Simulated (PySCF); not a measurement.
## Basis-set dependence of population analyses: CH6B2O

CH₆B₂O.
Bonds: B1–C2, C2–O3, O3–B4. Hydrogens: H5, H6 on B1; H7, H8 on C2; H9, H10 on B4.

PBE0 throughout (PySCF), one geometry, spherical d and f functions. Isolated species at its PBE0-D3(BJ)/def2-SVP geometry (one conformer only). Atoms taken as equivalent share a column and are averaged.

Mulliken charges (e):

```
        basis  functions      B1      C2      O3      B4   H5/H6   H7/H8  H9/H10
       STO-3G         26  +0.185  -0.145  -0.217  +0.159  -0.031  +0.103  -0.063
        6-31G         48  +0.229  -0.259  -0.500  +0.297  -0.018  +0.196  -0.061
     pcSseg-0         48  +0.249  -0.461  -0.613  +0.282  +0.034  +0.262  -0.025
       6-31G*         68  +0.108  -0.220  -0.355  +0.162  +0.007  +0.191  -0.045
      cc-pVDZ         86  +0.019  +0.109  -0.145  +0.066  -0.007  +0.058  -0.075
     def2-SVP         86  +0.045  +0.099  -0.216  +0.098  -0.009  +0.066  -0.070
6-311+G(2d,p)        144  +0.018  -0.232  -0.272  +0.154  +0.014  +0.171  -0.019
  aug-cc-pVDZ        146  -1.085  +0.984  -0.517  -0.928  +0.582  -0.325  +0.516
    def2-TZVP        160  -0.047  -0.089  -0.207  +0.047  +0.031  +0.129  -0.012
     IGLO-III        200  +0.232  -0.212  -0.347  +0.328  -0.040  +0.123  -0.083
      cc-pVTZ        204  -0.047  +0.026  -0.174  +0.026  +0.029  +0.084  -0.029
```

IAO charges (e):

```
        basis  functions      B1      C2      O3      B4   H5/H6   H7/H8  H9/H10
       STO-3G         26  +0.103  -0.260  -0.217  +0.078  +0.012  +0.156  -0.019
        6-31G         48  +0.075  -0.232  -0.324  +0.106  +0.024  +0.172  -0.008
     pcSseg-0         48  +0.071  -0.220  -0.312  +0.098  +0.024  +0.170  -0.012
       6-31G*         68  +0.089  -0.204  -0.343  +0.144  +0.015  +0.162  -0.020
      cc-pVDZ         86  +0.075  -0.201  -0.333  +0.121  +0.020  +0.164  -0.015
     def2-SVP         86  +0.083  -0.197  -0.331  +0.130  +0.016  +0.161  -0.020
6-311+G(2d,p)        144  +0.079  -0.208  -0.347  +0.133  +0.020  +0.167  -0.015
  aug-cc-pVDZ        146  +0.076  -0.206  -0.342  +0.126  +0.020  +0.167  -0.014
    def2-TZVP        160  +0.078  -0.206  -0.348  +0.136  +0.019  +0.167  -0.016
     IGLO-III        200  +0.077  -0.208  -0.348  +0.134  +0.020  +0.168  -0.015
      cc-pVTZ        204  +0.077  -0.207  -0.346  +0.134  +0.020  +0.167  -0.016
```

Hirshfeld charges (e):

```csv
basis,functions,B1,C2,O3,B4,H5/H6,H7/H8,H9/H10
STO-3G,26,+0.185,+0.016,-0.097,+0.113,-0.060,+0.035,-0.083
6-31G,48,+0.164,-0.033,-0.153,+0.137,-0.049,+0.056,-0.065
pcSseg-0,48,+0.170,-0.038,-0.135,+0.139,-0.051,+0.056,-0.072
6-31G*,68,+0.163,-0.036,-0.146,+0.143,-0.051,+0.055,-0.066
cc-pVDZ,86,+0.164,-0.051,-0.128,+0.142,-0.051,+0.056,-0.069
def2-SVP,86,+0.167,-0.052,-0.135,+0.146,-0.051,+0.058,-0.069
"6-311+G(2d,p)",144,+0.170,-0.058,-0.164,+0.164,-0.049,+0.058,-0.064
aug-cc-pVDZ,146,+0.166,-0.063,-0.157,+0.156,-0.048,+0.059,-0.063
def2-TZVP,160,+0.166,-0.059,-0.156,+0.159,-0.049,+0.058,-0.064
IGLO-III,200,+0.166,-0.062,-0.159,+0.159,-0.048,+0.058,-0.063
cc-pVTZ,204,+0.165,-0.059,-0.149,+0.156,-0.049,+0.058,-0.065
```

ESP-fitted charges (e):

```
        basis  functions      B1      C2      O3      B4   H5/H6   H7/H8  H9/H10
       STO-3G         26  +0.289  +0.084  -0.273  +0.300  -0.112  +0.047  -0.135
        6-31G         48  +0.312  +0.184  -0.513  +0.492  -0.126  +0.044  -0.155
     pcSseg-0         48  +0.379  +0.070  -0.504  +0.524  -0.138  +0.074  -0.170
       6-31G*         68  +0.320  +0.135  -0.389  +0.389  -0.129  +0.037  -0.135
      cc-pVDZ         86  +0.277  +0.182  -0.381  +0.352  -0.118  +0.026  -0.123
     def2-SVP         86  +0.276  +0.203  -0.408  +0.383  -0.118  +0.025  -0.133
6-311+G(2d,p)        144  +0.318  +0.116  -0.398  +0.389  -0.127  +0.042  -0.128
  aug-cc-pVDZ        146  +0.323  +0.114  -0.388  +0.387  -0.129  +0.040  -0.129
    def2-TZVP        160  +0.318  +0.124  -0.389  +0.387  -0.129  +0.038  -0.130
     IGLO-III        200  +0.318  +0.130  -0.396  +0.392  -0.128  +0.036  -0.130
      cc-pVTZ        204  +0.313  +0.126  -0.384  +0.386  -0.127  +0.037  -0.131
```

Some averages cover members that differ in this geometry, most widely: H9/H10, Mulliken in aug-cc-pVDZ +0.356 to +0.675; H7/H8, Mulliken in aug-cc-pVDZ -0.367 to -0.282; H5/H6, Mulliken in aug-cc-pVDZ +0.552 to +0.611; H5/H6, ESP-fitted in pcSseg-0 -0.163 to -0.114 e.

Q: Which scheme is steadiest as the basis changes?

A: Largest range over the bases for any column: Hirshfeld 0.08 e, IAO 0.13 e, ESP-fitted 0.24 e, Mulliken 1.44 e. Hirshfeld charges move least and Mulliken charges most, counted in e. Without the minimal STO-3G basis the ranges are Hirshfeld 0.04, IAO 0.05, ESP-fitted 0.17, Mulliken 1.44 e.

Q: How much do the charges still move between the two largest bases, IGLO-III and cc-pVTZ?

A: At most, over all atoms: Mulliken 0.302 e, IAO 0.002 e, Hirshfeld 0.009 e, ESP-fitted 0.012 e.

Q: What do the same runs give for the total energy, the frontier levels and the dipole moment?

A: 
```json
{"basis": "STO-3G", "energy (Eh)": "-164.3143", "HOMO (eV)": "-6.02", "LUMO (eV)": "1.00", "μ (D)": "1.98"}
{"basis": "6-31G", "energy (Eh)": "-166.3641", "HOMO (eV)": "-8.33", "LUMO (eV)": "-1.45", "μ (D)": "1.93"}
{"basis": "pcSseg-0", "energy (Eh)": "-166.0384", "HOMO (eV)": "-8.46", "LUMO (eV)": "-1.80", "μ (D)": "2.09"}
{"basis": "6-31G*", "energy (Eh)": "-166.4143", "HOMO (eV)": "-8.38", "LUMO (eV)": "-1.38", "μ (D)": "1.67"}
{"basis": "cc-pVDZ", "energy (Eh)": "-166.4248", "HOMO (eV)": "-8.44", "LUMO (eV)": "-1.61", "μ (D)": "1.61"}
{"basis": "def2-SVP", "energy (Eh)": "-166.2948", "HOMO (eV)": "-8.47", "LUMO (eV)": "-1.65", "μ (D)": "1.71"}
{"basis": "6-311+G(2d,p)", "energy (Eh)": "-166.4673", "HOMO (eV)": "-8.59", "LUMO (eV)": "-1.72", "μ (D)": "1.57"}
{"basis": "aug-cc-pVDZ", "energy (Eh)": "-166.4341", "HOMO (eV)": "-8.56", "LUMO (eV)": "-1.73", "μ (D)": "1.55"}
{"basis": "def2-TZVP", "energy (Eh)": "-166.4806", "HOMO (eV)": "-8.57", "LUMO (eV)": "-1.70", "μ (D)": "1.56"}
{"basis": "IGLO-III", "energy (Eh)": "-166.4856", "HOMO (eV)": "-8.58", "LUMO (eV)": "-1.72", "μ (D)": "1.55"}
{"basis": "cc-pVTZ", "energy (Eh)": "-166.4767", "HOMO (eV)": "-8.56", "LUMO (eV)": "-1.69", "μ (D)": "1.56"}
```

The dipole is fixed by the density alone, so its range of 0.54 D shows that the density itself changes with the basis, not only its division among atoms.

Run times: 11 timed runs behind this (inputs of 10 atoms) took 1.7 to 19 s of wall time each (median 5.1 s), on one thread of Arm Neoverse V1. For example: PBE0/STO-3G NMR shielding, 1.7 s; PBE0/6-31G NMR shielding, 3.1 s; PBE0/6-31G* NMR shielding, 4.9 s; PBE0/aug-cc-pVDZ NMR shielding, 12 s; PBE0/6-311+G(2d,p) NMR shielding, 14 s; PBE0/cc-pVTZ NMR shielding, 19 s. This isn't a like-for-like benchmark. The hosts were shared, so the times are rough.
